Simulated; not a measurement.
Cr2+, 22 electrons, occupied as [Ar] 3d4.

Calculated with a radial shooting solver on a logarithmic mesh with Libxc functionals: non-relativistic Kohn-Sham, r2SCAN, spin-polarised, spherical densities, point nucleus; open shells are filled with parallel spins first; meta-GGA in the generalised Kohn-Sham scheme.

Energy parts (eV):
total: -28396.000
kinetic: 28373.371
electron-nucleus: -67020.453
Hartree: 11561.633
exchange-correlation: -1310.550

Orbitals (lengths in bohr, moments of r in powers of bohr; r(max) is where P^2 peaks):
1s up: occ. 1; eigenvalue (eV) -5876.444; <r^4> 0.00007833; <1/r> 23.52; r(max) 0.04225
1s down: occ. 1; eigenvalue (eV) -5876.484; <r^4> 0.00007833; <1/r> 23.52; r(max) 0.04225
2s up: occ. 1; eigenvalue (eV) -687.5942; <r^4> 0.01868; <1/r> 4.991; r(max) 0.2459
2s down: occ. 1; eigenvalue (eV) -685.5180; <r^4> 0.01848; <1/r> 5.002; r(max) 0.2457
2p up: occ. 3; eigenvalue (eV) -585.8928; <r^4> 0.01440; <1/r> 4.921; r(max) 0.1990
2p down: occ. 3; eigenvalue (eV) -584.3289; <r^4> 0.01419; <1/r> 4.931; r(max) 0.1987
3s up: occ. 1; eigenvalue (eV) -98.1579; <r^4> 1.437; <1/r> 1.553; r(max) 0.7822
3s down: occ. 1; eigenvalue (eV) -92.8492; <r^4> 1.471; <1/r> 1.543; r(max) 0.7834
3p up: occ. 3; eigenvalue (eV) -69.4208; <r^4> 2.016; <1/r> 1.428; r(max) 0.7994
3p down: occ. 3; eigenvalue (eV) -64.1027; <r^4> 2.079; <1/r> 1.418; r(max) 0.8016
3d up: occ. 4; eigenvalue (eV) -24.4646; <r^4> 7.710; <1/r> 1.101; r(max) 0.8177
3d down: occ. 0; eigenvalue (eV) -19.1027; <r^4> 9.948; <1/r> 1.080; r(max) 0.8283

The highest occupied level is 3d up at -24.465 eV. For comparison, the ionisation energy in NIST's Atomic Spectra Database is 30.96 eV (measured). In exact Kohn-Sham theory the highest level is minus the ionisation energy, but local and semilocal functionals leave it too shallow, through self-interaction and a potential that decays too fast; potentials with the right tail come closer. Virial ratio -V/T = 2.00080.

The calculation behind this needed 0.11 s on one thread of Arm Neoverse V2. The host was shared with other jobs.
